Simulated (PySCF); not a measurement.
**A survey of $^{17}$O NMR shifts**

Computed data (PySCF): σ from GIAO-PBE0/pcSseg-1, GFN2-xTB geometry. No relativistic terms, a single conformation, averaged over atoms made equivalent by symmetry, fast rotation or ring inversion, in vacuum.

Shieldings were converted by a linear fit to measured shifts: $^{17}$O (scatter 10.7 ppm rms, 12.2 ppm with the 3 outliers that the fit left out vs liquid water, solution or neat liquid). Occasional misses reach two or three times the rms, and more in compound classes unlike the fitted ones.

Problem. Give the $^{17}$O shifts of `C[SiH](C)O[SiH]1[SiH2]O[SiH2]1`, `CS[SiH2]O`, `CO[SiH2]O[SiH2]C(=O)O[SiH3]`, `C=C[P@@](=O)(O)C(F)(F)C(F)(F)F`.

Solution. 
```tsv
compound	environment	δ (ppm)
[CH3:1][SiH:2]([CH3:3])[O:4][SiH:5]1[SiH2:6][O:7][SiH2:8]1	O4: oxygen bonded to 2 Si	4.4
[CH3:1][SiH:2]([CH3:3])[O:4][SiH:5]1[SiH2:6][O:7][SiH2:8]1	O7: oxygen bonded to 2 Si, in a 4-membered ring	3.3
CS[SiH2]O	oxygen bonded to Si, H	-27.6
[CH3:1][O:2][SiH2:3][O:4][SiH2:5][C:6](=[O:7])[O:8][SiH3:9]	O7: carbonyl oxygen	442.2
[CH3:1][O:2][SiH2:3][O:4][SiH2:5][C:6](=[O:7])[O:8][SiH3:9]	O8: oxygen bonded to C, Si	156.1
[CH3:1][O:2][SiH2:3][O:4][SiH2:5][C:6](=[O:7])[O:8][SiH3:9]	O4: oxygen bonded to 2 Si	-2.8
[CH3:1][O:2][SiH2:3][O:4][SiH2:5][C:6](=[O:7])[O:8][SiH3:9]	O2: oxygen bonded to C, Si	-23.0
[CH2:1]=[CH:2][P@@:3](=[O:4])([OH:5])[C:6]([F:7])([F:8])[C:9]([F:10])([F:11])[F:12]	O4: P=O oxygen	79.7
[CH2:1]=[CH:2][P@@:3](=[O:4])([OH:5])[C:6]([F:7])([F:8])[C:9]([F:10])([F:11])[F:12]	O5: oxygen bonded to P, H	50.7
```

Timing: 4 timed runs behind this (PBE0/pcSseg-1 NMR shielding; inputs of 10 to 20 atoms) needed 18 s to 2.8 min of wall time each, on one thread of various AMD EPYC, Arm Neoverse and Intel Xeon processors (where recorded). Some hosts were shared with other jobs.
